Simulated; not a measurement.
These are the eigenvalues of the occupied orbitals of an atom or ion with whole-number occupations (eV). All-electron calculation, non-relativistic Kohn-Sham, LDA (Slater exchange, Perdew-Wang correlation), spin-unpolarised, spherical densities, point nucleus. Program: a radial shooting solver on a logarithmic mesh with Libxc functionals.

1s: -106432.6
2s: -19724.95
2p: -19149.98
3s: -6044.060
3p: -5763.010
3d: -5237.995
4s: -2475.670
4p: -2344.419
4d: -2101.519
4f: -1773.359

Which element is it, and in what charge state? The configuration may be excited.

Answer. Z = 94, plutonium, charge +39: Pu39+ in [Kr] 4d10 4f9. The list shows which subshells hold electrons but not how many an open one holds; the 1s level, -3911.3 hartree, gives Z - s = 88.4 by -(Z - s)^2/2, which with screening narrows Z to a few neighbours, and the depths of the outer levels then fix element, charge and occupations together.

The calculation behind this took 0.09 s of wall time on one thread (processor not recorded).
